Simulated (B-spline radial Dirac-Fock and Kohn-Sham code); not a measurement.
Z = 93 (neptunium), transition energy 128 keV. The computed values come from a radial finite-basis atomic code: a Dirac-Hartree-Slater potential of the neutral atom with a Latter tail (no hole, which puts coefficients of high multipoles low close above an edge), finite nucleus with surface currents. Subshells that would emit electrons below 1 keV are left out.

Q: A pure transition shows α(K) = 0.195, L1/L2 = 0.0677 and L1/L3 = 0.114. What is its multipolarity?
A. M1
B. M3
C. M2
D. E1
E. E4
F. E3
G. M4
H. E2

A: H. For comparison, α(K), L1/L2, L1/L3 are E1 0.218, 1.94, 2.43; E3 0.108, 0.0561, 0.114; E4 0.0486, 0.0528, 0.116; M1 9.64, 7.88, 184; M2 41.1, 7.86, 4.66; M3 48.8, 6.13, 0.767; M4 29.0, 4.94, 0.305.
